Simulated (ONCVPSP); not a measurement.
Pseudopotential generation for Rh: ONCV, LDA (Perdew-Wang 92), scalar-relativistic.

The input file (ONCVPSP 4.0.1):

```
# ATOM AND REFERENCE CONFIGURATION
# atsym  z   nc   nv     iexc    psfile
  Rh 45.00    7    3  -001012      upf
#
#   n    l    f
    1    0    2.00
    2    0    2.00
    2    1    6.00
    3    0    2.00
    3    1    6.00
    3    2   10.00
    4    0    2.00
    4    1    6.00
    4    2    8.00
    5    0    0.50
#
# PSEUDOPOTENTIAL AND OPTIMIZATION
# lmax
    3
#
#   l,   rc,      ep,       ncon, nbas, qcut
    0    2.45    0.00    4    7    3.00
    1    1.00    0.00    4    7    9.90
    2    1.50    0.00    4    7    7.30
    3    1.95    0.04    5    9    5.00
#
# LOCAL POTENTIAL
# lloc, lpopt,  rc(5),   dvloc0
    4    5    0.70    0.00
#
# VANDERBILT-KLEINMAN-BYLANDER PROJECTORs
# l, nproj, debl
    0    1    3.60
    1    2    2.90
    2    2    2.10
    3    2    1.40
#
# MODEL CORE CHARGE
# icmod, fcfact, rcfact
    3    3.00    1.60
#
# LOG DERIVATIVE ANALYSIS
# epsh1, epsh2, depsh
   -3.00    5.00    0.02
#
# OUTPUT GRID
# rlmax, drl
    6.00    0.01
#
# TEST CONFIGURATIONS
# ncnf
    4
# nvcnf
#   n    l    f
    3
    4    1    6.00
    4    2    8.00
    5    0    1.00
#
    3
    4    1    6.00
    4    2    8.00
    5    0    0.00
#
    3
    4    1    6.00
    4    2    7.00
    5    0    0.00
#
    4
    4    1    6.00
    4    2    7.00
    5    0    1.00
    5    1    1.00
#
```

Command:

```bash
oncvpsp.x < Rh.dat > Rh.out
```

The program printed (shortened: citation, most of the input echo, consistency checks and plot data are left out):

```
ONCVPSP  (Optimized Norm-Conservinng Vanderbilt PSeudopotential)
scalar-relativistic version 4.0.1

#   n    l    f        energy (Ha)
    1    0    2.00    -8.4570330E+02
    2    0    2.00    -1.2275182E+02
    2    1    6.00    -1.1010079E+02
    3    0    2.00    -2.2026932E+01
    3    1    6.00    -1.7867899E+01
    3    2   10.00    -1.1195778E+01
    4    0    2.00    -3.1703001E+00
    4    1    6.00    -1.9941107E+00
    4    2    8.00    -3.6189674E-01
    5    0    0.50    -2.8493798E-01

Reference configufation results
  iterations    27
  all-electron total energy (Ha)   -4.77938860D+03

Begin loop to  construct optimized pseudo wave functions
and semi-local pseudopoentials for all angular momenta

Calculating optimized projector #   1

 for l=   0

    Fraction of norm inside rc  0.313780
    Optimizing pswf for qcut=   3.00 a_B^-1,  ecut=   4.51 Ha
    Residual kinetic energy error=  2.11D-04 Ha
 ERROR pspot:  first pseudo wave function has node,          program will stop
 ERROR pspot: try changing psp parameters for this l
```

The run stopped because the optimised pseudo-wave of the first projector has a node, so the radial equation cannot be inverted for a potential.

The run took about 0.29 s on one core of a shared server CPU.
